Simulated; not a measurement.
Consider the substitution at a C–Sn bond: `[CH3][SnH]([OH])[OH]` + `C[O][GeH]([NH2])[Cl]` → `C[NH][GeH]([Cl])[O]C` + `[OH][SnH2][OH]`.

Computed with an electronic-structure code on PBE0-D4/def2-TZVP structures; ΔE is electronic, products minus reactants. CCSD(T)/CBS is the MP2 limit (def2-TZVPP, def2-QZVPP) plus CCSD(T) − MP2 in def2-TZVPP, frozen cores. DFT in def2-TZVPP. B3LYP here is the variant with VWN-RPA as its local correlation; programs differ in this. Elements past krypton have def2 core potentials. For Ge, Sn outer-core shells are correlated without core-valence functions, which leaves a few kJ/mol of doubt a bond. Scalar relativity is left out up to krypton. One conformer a species, not always the lowest.

| level | ΔE (kJ/mol) |
| --- | --- |
| r2SCAN-D4 | 75.2 |
| PBE0-D4 | 71.4 |
| B3LYP | 73.2 |
| SCS-MP2/def2-QZVPP | 78.7 |

Question: What does CCSD(T)/CBS give? (Best estimate.)

Answer: The calculation gave: +79.6 kJ/mol. The listed levels differ from it by -4.4, -8.2, -6.4, -0.9 kJ/mol.

Largest T1 diagnostic among the species: 0.014.

In def2-TZVPP, CCSD(T) changes the Hartree–Fock value by +7.3 kJ/mol (the triples alone add +0.7 kJ/mol) and MP2 changes it by +13.0 kJ/mol. The D4 term adds −3.5 kJ/mol with B3LYP and −2.0 kJ/mol with PBE0; it sums over pairs of atoms, weighted by their polarisabilities, and B3LYP, whose exchange is more repulsive, gets the larger term.

CCSD(T)/CBS has its own doubt, a few kJ/mol and more with outer-core shells, so smaller differences from it don't rank the levels.

Wall times of runs on species here (7 to 14 atoms): PBE0-D4/def2-TZVPP single point (4 runs), 1.1 to 6 s each on 2 to 4 threads, plus one NVIDIA H100 GPU for one of the runs; PBE0-D4/def2-TZVP vibrational analysis (2 runs), 40 s to 1.7 min each on 4 threads. They ran on AMD EPYC 7R13 or Arm Neoverse V2 (where recorded). Some hosts and some GPUs were shared, and the program was a development build.
